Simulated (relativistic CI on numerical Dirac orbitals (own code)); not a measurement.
**Sensitivity of the levels of Sg LXXXIX to α and to the nuclear radius**

Calculated at this level of theory: Dirac-Coulomb-Breit CI, separate exchange-only KLI orbitals for each configuration, derivatives by finite differences, unscaled Slater integrals, QED left out (own radial code, finite nucleus).

CI space (outside the closed core [Ne]): 3s²3p⁶, 3s²3p⁵3d, 3s3p⁶3d, 3s²3p⁵4s, 3p⁶3d², 3p⁵3d³, 3p⁵3d²4s. Double excitations out of closed p, d and f shells are left out; levels of such configurations are missing from the list, as are those of other unlisted configurations, and high levels can miss mixing partners.

With x = (α/α₀)² − 1 an excitation energy changes as ω = ω₀ + qx; K = 2q/ω₀ is the relative enhancement. Terms are leading LS components, so labels can repeat. The field-shift factor is F = δν/δ⟨r²⟩ for the transition from the lowest level.

Lowest level 3s²3p⁶ ¹S0.

```
        Level  ω₀ (cm⁻¹)   q (cm⁻¹)      K  F (GHz/fm²)
3s²3p⁵3d ³P°0    3118619     394000  0.253          438
3s²3p⁵3d ³P°1    3280654     399600  0.244          445
3s²3p⁵3d ³F°3    3291241     363600  0.221          441
3s²3p⁵3d ³D°2    3355817     385000  0.229          445
3s²3p⁵3d ³F°4    6509841  3.832e+06   1.18         1040
3s²3p⁵3d ¹D°2    6589800  3.853e+06   1.17         1040
3s²3p⁵3d ³D°3    6727021  3.856e+06   1.15         1050
3s²3p⁵3d ¹P°1    7101904  3.894e+06    1.1         1030
3s²3p⁵3d ³F°2   20512766  2.857e+07   2.79       -34000
3s²3p⁵3d ³D°1   21012917  2.873e+07   2.73       -34200
  3s3p⁶3d ³D1   23854916  2.957e+07   2.48      -191000
3s²3p⁵3d ³P°2   23859915   3.21e+07   2.69       -33500
3s²3p⁵3d ³F°3   23920544   3.21e+07   2.68       -33500
```

At this charge energies of transitions that change n are usually good to better than 1 %, and those within a shell (Δn = 0) to a few per cent.
